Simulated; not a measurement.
Au LXVII, 13 electrons, occupied as [Ne] 3s1.5 3p1 4s0.5 (fractional occupations, a model configuration).

Method: scalar-relativistic Kohn-Sham, PBE, spin-polarised, spherical densities, finite nucleus; open shells are filled with parallel spins first (spin-orbit coupling, left out, can overturn this in heavy ions); Fermi nuclear charge, rms radius 5.4371 fm; computed with a radial shooting solver on a logarithmic mesh with Libxc functionals.

Energy parts (eV):
part                      energy
total                 -370322.20
kinetic                427939.68
electron-nucleus      -823563.19
Hartree                 29699.55
exchange-correlation    -4398.24

Orbitals (lengths in bohr, moments of r in powers of bohr; r(90%) holds 90 % of the orbital's charge):
orbital  occ.  eigenvalue (eV)  r(90%)  <1/r>       <r^4>
1s up       1        -86570.38  0.0308  95.74   4.234e-07
1s down     1        -86562.76  0.0308  95.74   4.234e-07
2s up       1        -19789.43   0.109  22.75  0.00005835
2s down     1        -19782.61   0.109  22.75  0.00005824
2p up       3        -17905.19   0.103  20.23  0.00004634
2p down     3        -17897.38   0.103  20.23  0.00004626
3s up       1        -8078.514   0.246  9.228    0.001551
3s down   0.5        -8048.226   0.246  9.227    0.001554
3p up       1        -7525.450   0.247  8.493    0.001558
3p down     0        -7495.813   0.247  8.494    0.001561
4s up     0.5        -4329.288   0.442  4.917     0.01681
4s down     0        -4310.646   0.442  4.921     0.01682

The highest occupied level is 4s up at -4329.3 eV. The configuration is held as typed, so some empty levels lie below it. Spin moment in Bohr magnetons: 2.

The calculation behind this needed 0.1 s of wall time on one thread (processor not recorded).
